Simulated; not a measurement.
Molecule: C$_{2}$HF$_{4}$ (charge -1, singlet). It need not be the lowest isomer of its formula. Whether it binds its extra electron was not tested at this geometry. 
Structure (B3LYP-D3(BJ)/def2-TZVP minimum search):
```
C
F 1 1.3705
F 1 1.3758 2 106.54
F 1 1.4401 2 102.45 3 105.10
C 1 1.4485 2 111.01 4 128.94
H 5 1.0967 1 107.51 2 -60.26
F 5 1.4568 6 105.65 1 114.05
```
Charge -1, spin multiplicity 1.

Basis-set convergence of Hartree-Fock and CCSD(T) correlation energies (hartree) with the program. Correlated levels leave the core frozen unless marked. No spin-orbit coupling. No relativistic terms. This anion needs diffuse functions, which these sets lack.

```json
[
 {"basis": "cc-pVDZ", "functions": "89", "E(HF)": "-474.03586", "E(corr, CCSD(T))": "-1.05264"},
 {"basis": "cc-pVTZ", "functions": "194", "E(HF)": "-474.19808", "E(corr, CCSD(T))": "-1.38719"},
 {"basis": "cc-pVQZ", "functions": "360", "E(HF)": "-474.23915", "E(corr, CCSD(T))": "-1.50510"},
 {"basis": "cc-pV5Z", "functions": "601", "E(HF)": "___", "E(corr, CCSD(T))": "___"}
]
```

Problem. Complete the blanks.

Solution. 
- cc-pV5Z, E(HF): -474.25118
- cc-pV5Z, E(corr, CCSD(T)): -1.54907
